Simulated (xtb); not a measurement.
xtb input (GFN1-xTB):

```bash
xtb mol.xyz --gfn 1 --sp --chrg -1 --uhf 0
```
mol.xyz:
```
5

F      0.09702274    -0.21372001    -0.65924507
F      1.90222738    -0.51284677     0.82747112
H      1.11828981    -0.37846213     0.19861246
F     -2.00182361     0.73223562    -0.15073984
H     -1.09512840     0.32744259    -0.35598838
```

Output:

```
           -------------------------------------------------
          |                Calculation Setup                |
           -------------------------------------------------

molecular fragmentation (1/2 indicates fragments):
12222
# atoms in fragment 1/2:     1     4
 fragment masses (1/2) :       19.00       40.01
CMA distance (Bohr)    :   1.959
constraining FC (au)   :  0.0500

           -------------------------------------------------
          |                 G F N 1 - x T B                 |
           -------------------------------------------------

        Reference                      10.1021/acs.jctc.7b00118
      * Hamiltonian:
        H0-scaling (s, p, d)           1.850000    2.250000    2.000000
        zeta-weighting                 0.000000
      * Dispersion:
        s8                             2.400000
        a1                             0.630000
        a2                             5.000000
        s9                             0.000000
      * Repulsion:
        kExp                           1.500000
        rExp                           1.000000
      * Coulomb:
        alpha                          2.000000
        third order                    atomic
        anisotropic                    false
      * Halogen bond correction:
        rad-scale                      1.300000
        damping                        0.440000

          ...................................................
          :                      SETUP                      :
          :.................................................:
          :  # basis functions                  16          :
          :  # atomic orbitals                  16          :
          :  # shells                           10          :
          :  # electrons                        24          :
          :  # halogen bonds                     0          :
          :  max. iterations                   250          :
          :  Hamiltonian                  GFN1-xTB          :
          :  restarted?                      false          :
          :  GBSA solvation                  false          :
          :  PC potential                    false          :
          :  electronic temp.          300.0000000     K    :
          :  accuracy                    1.0000000          :
          :  -> integral cutoff          0.2500000E+02      :
          :  -> integral neglect         0.1000000E-07      :
          :  -> SCF convergence          0.1000000E-05 Eh   :
          :  -> wf. convergence          0.2000000E-04 e    :
          :  Broyden damping             0.4000000          :
          :  net charge                         -1          :
          :  unpaired electrons                  0          :
          ...................................................

 iter      E             dE          RMSdq      gap      omega  full diag
   1    -16.7844536 -0.167845E+02  0.374E+00    9.82       0.0  T
   2    -16.7847691 -0.315422E-03  0.219E+00    9.62       1.0  T
   3    -16.7848605 -0.914919E-04  0.833E-02    9.41       1.0  T
   4    -16.7848632 -0.266233E-05  0.144E-02    9.43       3.1  T
   5    -16.7848633 -0.906686E-07  0.115E-03    9.44      38.9  T
   6    -16.7848633 -0.454934E-08  0.466E-05    9.44     959.3  T
   7    -16.7848633 -0.831335E-12  0.329E-06    9.44   13597.3  T

   *** convergence criteria satisfied after 7 iterations ***

         #    Occupation            Energy/Eh            Energy/eV
      -------------------------------------------------------------
         1        2.0000           -0.5704506             -15.5228
       ...           ...                  ...                  ...
         6        2.0000           -0.2805336              -7.6337
         7        2.0000           -0.2804663              -7.6319
         8        2.0000           -0.2803773              -7.6295
         9        2.0000           -0.2803501              -7.6287
        10        2.0000           -0.2442379              -6.6461
        11        2.0000           -0.2429017              -6.6097
        12        2.0000           -0.2399090              -6.5283 (HOMO)
        13                          0.1068516               2.9076 (LUMO)
        14                          0.1600112               4.3541
        15                          0.4800958              13.0641
        16                          0.5334775              14.5167
      -------------------------------------------------------------
                  HL-Gap            0.3467606 Eh            9.4358 eV
             Fermi-level           -0.0665287 Eh           -1.8103 eV

 SCC (total)                   0 d,  0 h,  0 min,  0.002 sec
 SCC setup                      ...        0 min,  0.000 sec (  2.524%)
 Dispersion                     ...        0 min,  0.000 sec (  1.215%)
 classical contributions        ...        0 min,  0.000 sec (  0.563%)
 integral evaluation            ...        0 min,  0.000 sec ( 21.970%)
 iterations                     ...        0 min,  0.001 sec ( 29.082%)
 molecular gradient             ...        0 min,  0.001 sec ( 38.732%)
 printout                       ...        0 min,  0.000 sec (  5.491%)

         :::::::::::::::::::::::::::::::::::::::::::::::::::::
         ::                     SUMMARY                     ::
         :::::::::::::::::::::::::::::::::::::::::::::::::::::
         :: total energy             -16.769138779602 Eh    ::
         :: gradient norm              0.017493341674 Eh/a0 ::
         :: HOMO-LUMO gap              9.435836358792 eV    ::
         ::.................................................::
         :: SCC energy               -16.784863307368 Eh    ::
         :: -> electrostatic           0.244547154593 Eh    ::
         :: repulsion energy           0.016150675999 Eh    ::
         :: dispersion energy         -0.000426148232 Eh    ::
         :: halogen bond corr.         0.000000000000 Eh    ::
         :: add. restraining           0.000000000000 Eh    ::
         :: total charge              -1.000000000000 e     ::
         :::::::::::::::::::::::::::::::::::::::::::::::::::::

           -------------------------------------------------
          |                Property Printout                |
           -------------------------------------------------

    * Orbital Energies and Occupations

         #    Occupation            Energy/Eh            Energy/eV
      -------------------------------------------------------------
         1        2.0000           -0.5704506             -15.5228
         2        2.0000           -0.5674561             -15.4413
         3        2.0000           -0.5145736             -14.0023
         4        2.0000           -0.3361342              -9.1467
         5        2.0000           -0.3201781              -8.7125
         6        2.0000           -0.2805336              -7.6337
         7        2.0000           -0.2804663              -7.6319
         8        2.0000           -0.2803773              -7.6295
         9        2.0000           -0.2803501              -7.6287
        10        2.0000           -0.2442379              -6.6461
        11        2.0000           -0.2429017              -6.6097
        12        2.0000           -0.2399090              -6.5283 (HOMO)
        13                          0.1068516               2.9076 (LUMO)
        14                          0.1600112               4.3541
        15                          0.4800958              13.0641
        16                          0.5334775              14.5167
      -------------------------------------------------------------
                  HL-Gap            0.3467606 Eh            9.4358 eV
             Fermi-level           -0.0665287 Eh           -1.8103 eV
Note: The following floating-point exceptions are signalling: IEEE_DENORMAL
normal termination of xtb

  Mulliken/CM5 charges         n(s)   n(p)   n(d)
     1F    -0.66271 -0.71072   1.910  5.753  0.000
     2F    -0.57202 -0.62649   1.874  5.698  0.000
     3H     0.40337  0.48184   0.597  0.000  0.000
     4F    -0.57202 -0.62649   1.874  5.698  0.000
     5H     0.40337  0.48184   0.597  0.000  0.000

Wiberg/Mayer (AO) data.
largest (>0.10) Wiberg bond orders for each atom

 ---------------------------------------------------------------------------
     #   Z sym  total        # sym  WBO       # sym  WBO       # sym  WBO
 ---------------------------------------------------------------------------
     1   9 F    0.620 --     5 H    0.244     3 H    0.244
     2   9 F    0.676 --     3 H    0.610
     3   1 H    0.854 --     2 F    0.610     1 F    0.244
     4   9 F    0.676 --     5 H    0.610
     5   1 H    0.854 --     4 F    0.610     1 F    0.244
 ---------------------------------------------------------------------------

Topologies differ in total number of bonds
Writing topology from bond orders to xtbtopo.mol

 dipole moment from electron density (au)
     X       Y       Z
   0.0158  -0.0348  -0.1073  total (Debye):    0.290

           -------------------------------------------------
          | TOTAL ENERGY              -16.769138779602 Eh   |
          | GRADIENT NORM               0.017493341674 Eh/α |
          | HOMO-LUMO GAP               9.435836358792 eV   |
           -------------------------------------------------

------------------------------------------------------------------------
------------------------------------------------------------------------
 total:
 SCF:
```
